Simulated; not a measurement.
Born–Oppenheimer molecular dynamics of GaH2OS (5 atoms, charge 0, multiplicity 2). It starts at the highest image of a converged band. Of that band: Neighbouring images differ by up to 1.5 eV, so the band resolves the path poorly. A vibrational analysis at the climbing image gives one clearly imaginary mode, 85i cm⁻¹: a first-order saddle point.

Theory: UKS B3LYP/def2-SVPD.

| Property | Result |
| --- | --- |
| ensemble | NVE (velocity Verlet) |
| time step | 0.5 fs |
| steps asked | 200 |
| starting velocities drawn for | 300 K |
| seed | 5206 |

Frames 0.5 fs apart, positions in Å, forces in eV/Å.

Velocities at 70.0 fs (Å/ps):

```
O -3.34 -2.31 -1.22
S 3.36 1.07 -1.46
Ga -0.81 -0.03 0.92
H 2.46 10.15 -8.03
H -0.37 -5.76 10.48
```

```xyz
5
Properties=species:S:1:pos:R:3:forces:R:3 time_fs=70.0 energy_less_start_eV=0.055 T=158
O -0.997 -0.161 -0.672 -0.01 -0.20 0.22
S -0.682 0.360 0.946 -0.14 0.19 0.22
Ga 1.382 0.927 -0.439 0.05 -0.17 -0.02
H -1.164 -1.110 -0.563 -0.04 0.03 -0.37
H 1.125 -0.540 0.603 0.14 0.15 -0.06
5
Properties=species:S:1:pos:R:3:forces:R:3 time_fs=70.5 energy_less_start_eV=0.056 T=156
O -0.999 -0.163 -0.673 0.07 0.17 0.20
S -0.680 0.361 0.945 -0.16 0.17 0.21
Ga 1.381 0.927 -0.439 0.06 -0.18 -0.02
H -1.163 -1.105 -0.567 -0.10 -0.32 -0.31
H 1.125 -0.542 0.608 0.14 0.16 -0.07
5
Properties=species:S:1:pos:R:3:forces:R:3 time_fs=71.0 energy_less_start_eV=0.058 T=150
O -1.000 -0.164 -0.674 0.14 0.52 0.17
S -0.678 0.361 0.944 -0.19 0.14 0.19
Ga 1.381 0.927 -0.438 0.07 -0.19 -0.02
H -1.162 -1.100 -0.572 -0.16 -0.65 -0.25
H 1.125 -0.545 0.613 0.14 0.17 -0.09
5
Properties=species:S:1:pos:R:3:forces:R:3 time_fs=71.5 energy_less_start_eV=0.061 T=142
O -1.002 -0.165 -0.674 0.21 0.80 0.16
S -0.677 0.362 0.943 -0.21 0.12 0.16
Ga 1.381 0.927 -0.438 0.07 -0.19 -0.02
H -1.161 -1.097 -0.578 -0.20 -0.90 -0.20
H 1.126 -0.547 0.618 0.14 0.18 -0.10
5
Properties=species:S:1:pos:R:3:forces:R:3 time_fs=72.0 energy_less_start_eV=0.063 T=138
O -1.004 -0.166 -0.675 0.24 0.95 0.15
S -0.675 0.362 0.943 -0.24 0.09 0.14
Ga 1.380 0.927 -0.437 0.08 -0.20 -0.02
H -1.161 -1.097 -0.584 -0.22 -1.03 -0.16
H 1.127 -0.548 0.622 0.13 0.18 -0.11
5
Properties=species:S:1:pos:R:3:forces:R:3 time_fs=72.5 energy_less_start_eV=0.063 T=140
O -1.005 -0.167 -0.675 0.26 0.96 0.16
S -0.674 0.363 0.942 -0.26 0.07 0.12
Ga 1.380 0.927 -0.437 0.08 -0.20 -0.02
H -1.162 -1.099 -0.591 -0.21 -1.02 -0.14
H 1.128 -0.549 0.626 0.13 0.19 -0.12
5
Properties=species:S:1:pos:R:3:forces:R:3 time_fs=73.0 energy_less_start_eV=0.059 T=147
O -1.007 -0.167 -0.676 0.24 0.83 0.17
S -0.672 0.363 0.941 -0.29 0.04 0.11
Ga 1.379 0.927 -0.436 0.09 -0.21 -0.02
H -1.163 -1.103 -0.598 -0.18 -0.85 -0.12
H 1.129 -0.550 0.630 0.13 0.19 -0.13
5
Properties=species:S:1:pos:R:3:forces:R:3 time_fs=73.5 energy_less_start_eV=0.056 T=157
O -1.008 -0.168 -0.676 0.21 0.58 0.19
S -0.670 0.364 0.941 -0.31 0.01 0.09
Ga 1.379 0.927 -0.436 0.09 -0.21 -0.02
H -1.164 -1.109 -0.605 -0.13 -0.57 -0.11
H 1.131 -0.550 0.634 0.13 0.19 -0.14
5
Properties=species:S:1:pos:R:3:forces:R:3 time_fs=74.0 energy_less_start_eV=0.053 T=164
O -1.010 -0.168 -0.676 0.16 0.26 0.20
S -0.669 0.365 0.940 -0.33 -0.02 0.07
Ga 1.379 0.926 -0.435 0.10 -0.21 -0.03
H -1.166 -1.117 -0.613 -0.06 -0.22 -0.10
H 1.134 -0.550 0.637 0.13 0.19 -0.15
5
Properties=species:S:1:pos:R:3:forces:R:3 time_fs=74.5 energy_less_start_eV=0.053 T=164
O -1.011 -0.169 -0.677 0.12 -0.08 0.21
S -0.667 0.365 0.940 -0.36 -0.05 0.06
Ga 1.378 0.926 -0.435 0.11 -0.20 -0.03
H -1.168 -1.125 -0.621 0.00 0.14 -0.08
H 1.136 -0.549 0.640 0.13 0.19 -0.15
5
Properties=species:S:1:pos:R:3:forces:R:3 time_fs=75.0 energy_less_start_eV=0.055 T=158
O -1.013 -0.169 -0.677 0.07 -0.38 0.21
S -0.666 0.366 0.939 -0.38 -0.07 0.04
Ga 1.378 0.926 -0.434 0.11 -0.20 -0.04
H -1.169 -1.133 -0.629 0.06 0.47 -0.06
H 1.139 -0.547 0.643 0.13 0.18 -0.16
5
Properties=species:S:1:pos:R:3:forces:R:3 time_fs=75.5 energy_less_start_eV=0.059 T=148
O -1.014 -0.169 -0.677 0.04 -0.62 0.21
S -0.664 0.366 0.938 -0.40 -0.10 0.03
Ga 1.377 0.926 -0.434 0.12 -0.20 -0.04
H -1.171 -1.140 -0.637 0.11 0.74 -0.03
H 1.142 -0.546 0.645 0.13 0.18 -0.16
```

Of the whole run (100 fs, mean temperature of the second half 167 K): The conserved energy stayed within 0.082 meV per atom of its start (net change 0.026 meV per atom), so the integration is sound. The temperature averaged 0.56 of the 300 K drawn at the start: a run that starts near a minimum puts about half its kinetic energy into the potential. A run of 0.1 ps of so small a system gives no equilibrium averages.

The run took 14 min on 2 threads of Arm Neoverse V1, on a shared host, peak memory 0.31 GiB.
